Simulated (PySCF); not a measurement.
## Cost of excited-state runs on `O=S(=O)(Cl)c1cc(F)cs1`, C4H2ClFO2S2

Geometry:
```
atom   x (Å)   y (Å)   z (Å)
  O1  -2.563  -0.258   1.599
  S2  -2.134  -0.213   0.242
  O3  -2.580  -1.193  -0.688
 Cl4  -2.674   1.601  -0.497
  C5  -0.386  -0.074   0.189
  C6   0.446  -0.394  -0.838
  C7   1.781  -0.096  -0.491
  F8   2.808  -0.319  -1.311
  C9   1.925   0.438   0.758
 S10   0.412   0.587   1.550
 H11   0.129  -0.821  -1.771
 H12   2.837   0.739   1.232
```

PySCF with density fitting, on 1 thread of an Arm Neoverse V1, shared host. Command: `OMP_NUM_THREADS=1 python excited_run.py task.json out`

How long does each of these runs take, and how much memory?
- magnetisability and related constants, B3LYP/pcSseg-1; usual settings
- magnetisability and related constants, PW91/6-31G; IEF-PCM benzene; SCF tolerance 1e-07 Eh


```tsv
run	level	basis functions	wall time	peak memory (GiB)
magnetisability and related constants	B3LYP/pcSseg-1	201	59 s	0.96
magnetisability and related constants	PW91/6-31G	106	20 s	0.61
```
Times from a shared host are rough.
